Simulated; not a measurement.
Values are calculated unless marked as measured or tabulated.
Species: the lawrencium ion Lr4+. Configuration: [Rn] 5f12 6f1 (not the ground configuration). Code: a radial shooting solver on a logarithmic mesh with Libxc functionals. Model: scalar-relativistic Kohn-Sham, SCAN, spin-polarised, spherical densities, finite nucleus; open shells are filled with parallel spins first (spin-orbit coupling, left out, can overturn this in heavy ions); meta-GGA in the generalised Kohn-Sham scheme; Fermi nuclear charge, rms radius 5.95 fm (estimated from 0.836 A^(1/3) + 0.57 fm).

X-ray form factor f0, the Fourier transform of the density (f0(0) = 99):

sin(theta)/lambda (1/angstrom),f0 (electrons)
0.05,98.027
0.1,95.451
0.15,91.887
0.2,87.742
0.25,83.262
0.3,78.679
0.4,69.992
0.5,62.587
0.6,56.504
0.8,47.239
1,40.483
1.25,34.161
1.5,29.160
2,21.381

Time and hardware: the calculation behind this needed 0.25 s of wall time on one thread (processor not recorded).
